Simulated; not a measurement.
Abridged output of a molecular run:

```
Functional definition: HF
1739 factors; integrals over basis functions are off by at most 9.6e-4 eV
mean field evaluation 1: about -63859.9366 eV, gradient 4.6e1 eV
mean field evaluation 2: about -63860.1454 eV, gradient 4.6e1 eV
mean field evaluation 4: about -63865.4628 eV, gradient 5.2e0 eV
mean field evaluation 8: about -63865.5627 eV, gradient 3.2e-1 eV
mean field -63865.56369046 eV, -2347.0161759904 hartree, gradient 7.1e-6 eV, S^2 0.000000; 0 other end points of the search recorded, 0 dependent functions left out
17 core orbitals not correlated: weight in the atoms' cores, before any rotation towards them, 1.000 or more for the frozen orbitals, at most 0.000 for the correlated occupied ones
reference -63865.56369046 eV, -2347.0161759904 hartree; 19, 19 occupied and 259, 259 virtual orbitals, 1739 factors
second order -24.92517270 eV of doubles, -0.00000000 eV of singles
cycle   1  -25.02005843 eV  change   -9.5e-2 eV  update   1.3e-1
cycle   2  -25.79344135 eV  change   -7.7e-1 eV  update   4.0e-2
cycle   3  -25.95896822 eV  change   -1.7e-1 eV  update   2.4e-2
cycle   4  -25.94441690 eV  change    1.5e-2 eV  update   7.3e-3
cycle   5  -25.94283416 eV  change    1.6e-3 eV  update   4.9e-3
cycle   6  -25.94415047 eV  change   -1.3e-3 eV  update   1.9e-3
cycle   7  -25.94374347 eV  change    4.1e-4 eV  update   8.7e-4
cycle   8  -25.94380782 eV  change   -6.4e-5 eV  update   2.5e-4
cycle   9  -25.94391153 eV  change   -1.0e-4 eV  update   9.8e-5
cycle  10  -25.94391476 eV  change   -3.2e-6 eV  update   3.8e-5
perturbative correction -1.14109198 eV, -0.0419343568 hartree
Total energy: -63892.64869720 eV, -2348.0115316292 hartree
```

Its atoms:

```xyz
13

Si    1.0238   -2.0415   -0.5399
C     1.3672   -0.2019   -0.6016
Ga   -0.1603    0.8642   -0.0673
C    -1.7472    1.9377    0.2926
N    -1.1058    1.2340    1.4254
H     2.1930   -2.8187   -1.0333
H    -0.1496   -2.3721   -1.3935
H     0.7244   -2.4584    0.8543
H     2.1832    0.0357    0.0877
H     1.6752    0.0908   -1.6077
H    -1.7091    3.0296    0.3042
H    -2.7268    1.5782   -0.0343
H    -1.5679    1.1225    2.3134
```

Task: Which basis set was used?
A. cc-pV(D+d)Z
B. def2-QZVPP
C. def2-SVP
D. def2-TZVPP

Result: D. It gives 295 functions.

Task: Write the keys of the input that set method, charge and spin (a neutral closed shell needs none for the last two).

Result: 
```yaml
correlation: {method: ccsd_t}
```

Wall-clock time of a run on this molecule (13 atoms): CCSD(T)/def2-TZVPP single point, 4.9 s. It ran on one NVIDIA H100 GPU, with 2 threads of AMD EPYC 7R13. The host and GPU were shared, so the time is rough. The program was a development build.
